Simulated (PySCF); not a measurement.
PySCF job for B(AsH2)(F)(H) (AsBFH3), SMILES FB[AsH2], CAM-B3LYP/def2-TZVPD. The structure is a stationary point at PBE-D3(BJ)/def2-TZVP.

```python
import numpy as np
from pyscf import gto, scf, dft, lo
from pyscf.data import radii
from pyscf.prop.polarizability import rks as pol

mol = gto.M(
    atom='''
    B    -1.08660361   -0.44734911    0.58457963
    As    0.59612872   -0.00492644   -0.47898749
    H     1.27577973   -1.32453451   -0.10863645
    H     1.26045109    0.79765486    0.64162187
    F    -1.68148714    0.49333372    1.31792606
    H    -1.64207606   -1.51380563    0.48936910
    ''',
    basis='def2-TZVPD',
    charge=0,
    spin=0,
    max_memory=1600,
    verbose=4,
)
mf = dft.RKS(mol, xc='cam-b3lyp').density_fit(auxbasis='def2-universal-jkfit')
mf.grids.level = 3
mf.conv_tol = 1e-10
mf.max_cycle = 100
mf.kernel()
mf.analyze()

# [left out here: the lines that compute and print the populations, bond orders and multipoles]
```

Program output:

```
PySCF version 2.14.0

[INPUT] verbose = 4
[INPUT] num. atoms = 6
[INPUT] num. electrons = 50
[INPUT] charge = 0
[INPUT] spin (= nelec alpha-beta = 2S) = 0
[INPUT] symmetry False subgroup None
[INPUT] Mole.unit = angstrom
[INPUT] Symbol           X                Y                Z      unit          X                Y                Z       unit  Magmom
[INPUT]  1 B     -1.086603610000  -0.447349110000   0.584579630000 AA   -2.053383228864  -0.845367299968   1.104695398700 Bohr   0.0
[INPUT]  2 As     0.596128720000  -0.004926440000  -0.478987490000 AA    1.126520015788  -0.009309622369  -0.905155173193 Bohr   0.0
[INPUT]  3 H      1.275779730000  -1.324534510000  -0.108636450000 AA    2.410874284972  -2.503007466435  -0.205293137645 Bohr   0.0
[INPUT]  4 H      1.260451090000   0.797654860000   0.641621870000 AA    2.381907353510   1.507349227328   1.212489609831 Bohr   0.0
[INPUT]  5 F     -1.681487140000   0.493333720000   1.317926060000 AA   -3.177550176578   0.932265618813   2.490519305827 Bohr   0.0
[INPUT]  6 H     -1.642076060000  -1.513805630000   0.489369100000 AA   -3.103074029105  -2.860678046525   0.924773572825 Bohr   0.0

nuclear repulsion = 152.780533393002
number of shells = 60
number of NR pGTOs = 249
number of NR cGTOs = 158
basis = def2-TZVPD
ecp = {}


[settings echo left out]
init E= -2361.82952034794
  HOMO = -0.290711038510494  LUMO = -0.0612078449404786  gap/eV = 6.24510
cycle= 1 E= -2362.49347520554  delta_E= -0.664  |g|= 0.609  |ddm|= 1.95
  HOMO = -0.323004660773936  LUMO = -0.0220482408660355  gap/eV = 8.18944
cycle= 2 E= -2362.46834012779  delta_E= 0.0251  |g|= 0.771  |ddm|= 0.599
  HOMO = -0.324309232409831  LUMO = -0.0142909778255249  gap/eV = 8.43603
cycle= 3 E= -2362.54348344786  delta_E= -0.0751  |g|= 0.0831  |ddm|= 0.311
  HOMO = -0.32576128976466  LUMO = -0.0108381292944361  gap/eV = 8.56950
cycle= 4 E= -2362.54432208046  delta_E= -0.000839  |g|= 0.0193  |ddm|= 0.0486
  HOMO = -0.327035732743187  LUMO = -0.0110020025964609  gap/eV = 8.59972
cycle= 5 E= -2362.5443843735  delta_E= -6.23e-05  |g|= 0.00465  |ddm|= 0.0204
  HOMO = -0.326337159300616  LUMO = -0.0109626148359707  gap/eV = 8.58178
cycle= 6 E= -2362.54438910081  delta_E= -4.73e-06  |g|= 0.00119  |ddm|= 0.00523
  HOMO = -0.326421071634983  LUMO = -0.0108331147943081  gap/eV = 8.58759
cycle= 7 E= -2362.54438958291  delta_E= -4.82e-07  |g|= 0.000295  |ddm|= 0.00157
  HOMO = -0.326461313276616  LUMO = -0.0108970743454556  gap/eV = 8.58694
cycle= 8 E= -2362.54438962632  delta_E= -4.34e-08  |g|= 8.35e-05  |ddm|= 0.000476
  HOMO = -0.326453426950768  LUMO = -0.0108812570568368  gap/eV = 8.58716
cycle= 9 E= -2362.54438963026  delta_E= -3.94e-09  |g|= 2.25e-05  |ddm|= 0.000139
  HOMO = -0.326453830780732  LUMO = -0.0108819851909883  gap/eV = 8.58715
cycle= 10 E= -2362.54438963061  delta_E= -3.52e-10  |g|= 5.61e-06  |ddm|= 4.83e-05
  HOMO = -0.326453976963948  LUMO = -0.0108817619677225  gap/eV = 8.58716
cycle= 11 E= -2362.54438963064  delta_E= -2.73e-11  |g|= 1.73e-06  |ddm|= 1.33e-05
  HOMO = -0.326453773368246  LUMO = -0.0108819116510593  gap/eV = 8.58715
Extra cycle  E= -2362.54438963064  delta_E= 1.36e-12  |g|= 1.71e-06  |ddm|= 3.03e-06
converged SCF energy = -2362.54438963064
**** SCF Summaries ****
Total Energy =                       -2362.544389630635578
Nuclear Repulsion Energy =             152.780533393001946
One-electron Energy =                -3593.077798299163533
Two-electron Energy =                 1077.752875275526094
Two-electron Coulomb Energy =         1176.525276108193793
DFT Exchange-Correlation Energy =      -98.772400832667785
HOMO-LUMO gap [eV] =                     8.587147746236418
**** MO energy ****
MO #1   energy= -425.922237964716  occ= 2
MO #2   energy= -53.8994955246571  occ= 2
MO #3   energy= -48.1891268484485  occ= 2
MO #4   energy= -48.1886587730862  occ= 2
MO #5   energy= -48.1876648285543  occ= 2
MO #6   energy= -24.7791406183921  occ= 2
MO #7   energy= -7.06074076337592  occ= 2
MO #8   energy= -6.90261697219975  occ= 2
MO #9   energy= -5.12137555185543  occ= 2
MO #10  energy= -5.1197721842094   occ= 2
MO #11  energy= -5.1162656082822   occ= 2
MO #12  energy= -1.71199750447016  occ= 2
MO #13  energy= -1.7111591969062   occ= 2
MO #14  energy= -1.70830153241966  occ= 2
MO #15  energy= -1.70745129549496  occ= 2
MO #16  energy= -1.70599894515919  occ= 2
MO #17  energy= -1.30707873654214  occ= 2
MO #18  energy= -0.726632377138621 occ= 2
MO #19  energy= -0.636977811770471 occ= 2
MO #20  energy= -0.560070068186937 occ= 2
MO #21  energy= -0.545373821291368 occ= 2
MO #22  energy= -0.49763335539356  occ= 2
MO #23  energy= -0.433102621954622 occ= 2
MO #24  energy= -0.383399421982804 occ= 2
MO #25  energy= -0.326453773368246 occ= 2
MO #26  energy= -0.0108819116510593 occ= 0
MO #27  energy= 0.01794937955534   occ= 0
MO #28  energy= 0.043800984308225  occ= 0
MO #29  energy= 0.0550070783699517 occ= 0
MO #30  energy= 0.0659334772537312 occ= 0
MO #31  energy= 0.0796052356636742 occ= 0
[...]
MO #136 energy= 3.36486301593955   occ= 0
MO #137 energy= 3.40760756035364   occ= 0
MO #138 energy= 3.58408791223043   occ= 0
MO #139 energy= 3.72044530945288   occ= 0
MO #140 energy= 3.80158053450916   occ= 0
MO #141 energy= 3.91708200987686   occ= 0
MO #142 energy= 4.0701884419012    occ= 0
MO #143 energy= 4.83477336552851   occ= 0
MO #144 energy= 6.36166695083924   occ= 0
MO #145 energy= 6.92424932632355   occ= 0
MO #146 energy= 6.92966263867737   occ= 0
MO #147 energy= 7.03579443660244   occ= 0
MO #148 energy= 7.07355931132876   occ= 0
MO #149 energy= 7.2090046967363    occ= 0
MO #150 energy= 7.22486564665298   occ= 0
MO #151 energy= 7.28664912939474   occ= 0
MO #152 energy= 8.54290345941064   occ= 0
MO #153 energy= 8.56513990041199   occ= 0
MO #154 energy= 8.81513463860588   occ= 0
MO #155 energy= 8.88413707624529   occ= 0
MO #156 energy= 9.00122186826577   occ= 0
MO #157 energy= 14.7232723752563   occ= 0
MO #158 energy= 57.6189064818059   occ= 0
 ** Mulliken pop on meta-lowdin orthogonal AOs  **
 ** Mulliken pop  **
pop of  0 B 1s            1.99969
pop of  0 B 2s            0.88199
pop of  0 B 3s            0.00554
pop of  0 B 4s            0.00025
pop of  0 B 5s            0.00036
pop of  0 B 6s            0.00018
pop of  0 B 2px           0.69070
pop of  0 B 2py           0.73534
pop of  0 B 2pz           0.40184
pop of  0 B 3px           0.00652
pop of  0 B 3py           0.00916
pop of  0 B 3pz           0.00600
pop of  0 B 4px           0.00063
pop of  0 B 4py           0.00196
pop of  0 B 4pz           0.00111
pop of  0 B 3dxy          0.00239
pop of  0 B 3dyz          0.00159
pop of  0 B 3dz^2         0.00235
pop of  0 B 3dxz          0.00313
pop of  0 B 3dx2-y2       0.00405
pop of  0 B 4dxy          0.00062
pop of  0 B 4dyz          0.00033
pop of  0 B 4dz^2         0.00043
pop of  0 B 4dxz          0.00027
pop of  0 B 4dx2-y2       0.00045
pop of  0 B 5dxy          0.00070
pop of  0 B 5dyz          0.00039
pop of  0 B 5dz^2         0.00042
pop of  0 B 5dxz          0.00013
pop of  0 B 5dx2-y2       0.00052
pop of  0 B 4f-3          0.00022
pop of  0 B 4f-2          0.00035
pop of  0 B 4f-1          0.00035
pop of  0 B 4f+0          0.00019
pop of  0 B 4f+1          0.00031
pop of  0 B 4f+2          0.00066
pop of  0 B 4f+3          0.00053
pop of  1 As 1s           1.99997
pop of  1 As 2s           1.99965
pop of  1 As 3s           1.99880
pop of  1 As 4s           1.56354
pop of  1 As 5s           0.00276
pop of  1 As 6s           0.00107
pop of  1 As 7s           0.00059
pop of  1 As 2px          1.99997
pop of  1 As 2py          1.99997
pop of  1 As 2pz          1.99997
pop of  1 As 3px          1.99976
pop of  1 As 3py          1.99976
pop of  1 As 3pz          1.99979
pop of  1 As 4px          0.99002
pop of  1 As 4py          0.96997
pop of  1 As 4pz          1.39170
pop of  1 As 5px          0.00801
pop of  1 As 5py          0.00806
pop of  1 As 5pz          0.00251
pop of  1 As 6px          0.00323
pop of  1 As 6py          0.00296
pop of  1 As 6pz          0.00077
pop of  1 As 3dxy         1.99958
pop of  1 As 3dyz         1.99964
pop of  1 As 3dz^2        1.99967
pop of  1 As 3dxz         1.99961
pop of  1 As 3dx2-y2      1.99962
pop of  1 As 4dxy         0.00255
pop of  1 As 4dyz         0.00513
pop of  1 As 4dz^2        0.00359
pop of  1 As 4dxz         0.00485
pop of  1 As 4dx2-y2      0.00260
pop of  1 As 5dxy         0.00102
pop of  1 As 5dyz         0.00042
pop of  1 As 5dz^2        0.00026
pop of  1 As 5dxz         0.00042
pop of  1 As 5dx2-y2      0.00025
pop of  1 As 6dxy         0.00013
pop of  1 As 6dyz         0.00008
pop of  1 As 6dz^2        0.00008
pop of  1 As 6dxz         0.00026
pop of  1 As 6dx2-y2      0.00016
pop of  1 As 7dxy         0.00005
pop of  1 As 7dyz         0.00002
pop of  1 As 7dz^2        0.00003
pop of  1 As 7dxz         0.00016
pop of  1 As 7dx2-y2      0.00010
pop of  1 As 4f-3         0.00003
pop of  1 As 4f-2         0.00020
pop of  1 As 4f-1         0.00030
pop of  1 As 4f+0         0.00031
pop of  1 As 4f+1         0.00002
pop of  1 As 4f+2         0.00005
pop of  1 As 4f+3         0.00057
pop of  2 H 1s            0.98781
pop of  2 H 2s            0.00339
pop of  2 H 3s            0.00069
pop of  2 H 2px           0.00076
pop of  2 H 2py           0.00189
pop of  2 H 2pz           0.00048
pop of  2 H 3px           0.00056
pop of  2 H 3py           0.00080
pop of  2 H 3pz           0.00053
pop of  3 H 1s            0.98722
pop of  3 H 2s            0.00375
pop of  3 H 3s            0.00069
pop of  3 H 2px           0.00069
pop of  3 H 2py           0.00092
pop of  3 H 2pz           0.00152
pop of  3 H 3px           0.00071
pop of  3 H 3py           0.00026
pop of  3 H 3pz           0.00099
pop of  4 F 1s            1.99996
pop of  4 F 2s            1.76913
pop of  4 F 3s            0.00301
pop of  4 F 4s            0.00095
pop of  4 F 5s            0.00019
pop of  4 F 6s            0.00010
pop of  4 F 2px           1.86263
pop of  4 F 2py           1.82372
pop of  4 F 2pz           1.79657
pop of  4 F 3px           0.00362
pop of  4 F 3py           0.00292
pop of  4 F 3pz           0.00073
pop of  4 F 4px           0.00036
pop of  4 F 4py           0.00045
pop of  4 F 4pz           0.00047
pop of  4 F 5px           0.00040
pop of  4 F 5py           0.00057
pop of  4 F 5pz           0.00055
pop of  4 F 3dxy          0.00213
pop of  4 F 3dyz          0.00277
pop of  4 F 3dz^2         0.00107
pop of  4 F 3dxz          0.00134
pop of  4 F 3dx2-y2       0.00106
pop of  4 F 4dxy          0.00049
pop of  4 F 4dyz          0.00079
pop of  4 F 4dz^2         0.00012
pop of  4 F 4dxz          0.00038
pop of  4 F 4dx2-y2       0.00016
pop of  4 F 5dxy          0.00009
pop of  4 F 5dyz          0.00015
pop of  4 F 5dz^2         0.00004
pop of  4 F 5dxz          0.00009
pop of  4 F 5dx2-y2       0.00005
pop of  4 F 4f-3          0.00003
pop of  4 F 4f-2          0.00013
pop of  4 F 4f-1          0.00005
pop of  4 F 4f+0          0.00005
pop of  4 F 4f+1          0.00002
pop of  4 F 4f+2          0.00005
pop of  4 F 4f+3          0.00008
pop of  5 H 1s            0.99223
pop of  5 H 2s            0.00369
pop of  5 H 3s            0.00128
pop of  5 H 2px           0.00090
pop of  5 H 2py           0.00130
pop of  5 H 2pz           0.00061
pop of  5 H 3px           0.00081
pop of  5 H 3py           0.00071
pop of  5 H 3pz           0.00103
 [note: PySCF takes these on meta-Lowdin orbitals]
 ** Mulliken atomic charges  **
charge of    0B =      0.23832
charge of    1As =      0.03538
charge of    2H =      0.00308
charge of    3H =      0.00326
charge of    4F =     -0.27747
charge of    5H =     -0.00257
Dipole moment(X, Y, Z, Debye):  0.40334, -0.65870, -0.07491
Mulliken charges [ 0.3437 -0.2944  0.1051  0.114  -0.2484 -0.02  ] spin [0. 0. 0. 0. 0. 0.]
lowdin charges [-0.6264  0.8622 -0.1538 -0.1504  0.0522  0.0161] spin [0. 0. 0. 0. 0. 0.]
meta_lowdin charges [ 0.2383  0.0354  0.0031  0.0033 -0.2775 -0.0026] spin [0. 0. 0. 0. 0. 0.]
IAO charges [ 0.2494  0.0989 -0.0207 -0.0196 -0.3015 -0.0065] spin [0. 0. 0. 0. 0. 0.]
bond order B1-As2: Mayer 1.061, Wiberg (Lowdin) 1.435
bond order B1-H3: Mayer 0.030, Wiberg (Lowdin) 0.253
bond order As2-H3: Mayer 0.962, Wiberg (Lowdin) 1.085
bond order B1-H4: Mayer 0.033, Wiberg (Lowdin) 0.247
bond order As2-H4: Mayer 0.962, Wiberg (Lowdin) 1.085
bond order H3-H4: Mayer 0.003, Wiberg (Lowdin) 0.144
bond order B1-F5: Mayer 1.169, Wiberg (Lowdin) 2.325
bond order As2-F5: Mayer 0.012, Wiberg (Lowdin) 0.260
bond order B1-H6: Mayer 0.955, Wiberg (Lowdin) 0.866
bond order As2-H6: Mayer -0.000, Wiberg (Lowdin) 0.151
bond order F5-H6: Mayer 0.019, Wiberg (Lowdin) 0.208
dipole / D [ 0.4033 -0.6587 -0.0749] traceless quadrupole (Buckingham) / D A [[-0.1036  0.9388  3.1427]
 [ 0.9388  1.5125 -0.6815]
 [ 3.1427 -0.6815 -1.4089]]
ESP charges [ 0.37   -0.1494  0.028   0.0494 -0.2169 -0.081 ]
Isotropic polarizability 49.1475069867
 [note: in bohr^3; the tensor has xx 53.80, yy 46.75, zz 46.90, xy 2.89, xz -5.97, yz -0.39]
[anisotropy line left out: it is taken from the diagonal elements alone and so depends on the frame]
```

The run converged.
